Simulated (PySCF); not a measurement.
**C₇H₁₀OSi: full NMR table**

```
Formula                               : C7H10OSi
SMILES                                : C#C[SiH2]O/C=C/CC=C
Point group of the computed structure : C1
Degrees of unsaturation               : 4
Carbon signals                        : 7
Proton signals                        : 8
```

Bonds (- single, = double, # triple, : aromatic): C1#C2, C2-Si3, Si3-O4, O4-C5, C5=C6, C6-C7, C7-C8, C8=C9. C1 carries H10; Si3 carries H11, H12; C5 carries H13; C6 carries H14; C7 carries H15, H16; C8 carries H17; C9 carries H18, H19. Stereochemistry as in C#C[SiH2]O/C=C/CC=C. H18 is cis to C7; H19 is trans to C7.

PySCF 2.14 calculation with geometry: PBE0-D3(BJ)/def2-SVP and NMR shieldings at HF/pcSseg-1/GIAO; fast rotation and ring inversion assumed for equivalent nuclei, single conformer, no relativistic terms, in vacuum.

Shifts are taken against calculated references (same method and geometry level): 1H (σ = 31.69 ppm) and 13C (σ = 190.85 ppm) and 29Si (σ = 393.43 ppm) against TMS; 17O (σ = 333.31 ppm) vs H2O.

```tsv
carbon	δC, type	δH (multiplicity)	HMBC from (2–3 bonds)	span of the C tensor (ppm)
C1	110.4, CH	2.91 (t)	H11/H12	243
C2	83.9, C	–	H11/H12, H10	290
C5	151.1, CH	6.43 (d)	H14, H11/H12, H15/H16	186
C6	113.1, CH	4.86 (m)	H13, H17, H15/H16	185
C7	31.9, CH2	2.45 (m)	H13, H17, H18, H19, H14	25
C8	149.1, CH	5.77 (m)	H18, H19, H14, H15/H16	255
C9	121.7, CH2	H18 5.34 (m); H19 5.16 (m)	H17, H15/H16	220
```

Other nuclei:
| atoms | nucleus | environment | δ (ppm) | σ (ppm) |
| --- | --- | --- | --- | --- |
| H11/H12 | 1H | hydrogen on a silicon bonded to C, O | 4.37 | 27.31 |
| Si3 | 29Si | silicon bonded to C, O, 2 H | -52.0 | 445.4 |
| O4 | 17O | oxygen bonded to C, Si | 68.4 | 265.0 |

1. Carbon types of the structure: 1 × C, 4 × CH, 2 × CH2, leaving 2 H on heteroatoms.
2. δC 151.1: alkene carbon bearing oxygen; an sp2 carbon further deshielded by the attached heteroatom.
3. δC 149.1: alkene CH; as expected for a trigonal carbon in a double bond.
4. δC 121.7: terminal =CH2 carbon; an sp2 carbon of a C=C bond.
5. δC 113.1: β carbon of an enol-ether or enamine type C=C; the O or N lone pair pushes π density onto this β carbon and shields it.
6. δC 83.9: alkyne carbon; the triple bond shields along its axis, which puts it between sp3 and sp2 carbons.

Shifts are as computed. Against solution values, carbons near 30 ppm lie about -0 ppm off and those near 130 ppm about +7 ppm. Of 1211 compounds with measured shifts, 218 miss one by over three times the rms of a fit or turn the order of signals round; such compounds aren't used in these exercises. Experimental scales use liquid or dissolved standards, which lie at an offset from isolated H2O (liquid H2O: subtract about 36 ppm). No couplings were computed; multiplicities are counted from neighbouring protons, with m where these are inequivalent, close in shift, in a saturated or five-membered ring or joined by F or P, and br s for small geminal =CH2 splittings.

Timing: the HF/pcSseg-1 NMR shielding run behind this (19 atoms in its input) took 31 s (wall time) on one thread of Intel Xeon at 2.7 GHz, with a peak memory of 1.1 GiB. The host was shared, so the time is rough.
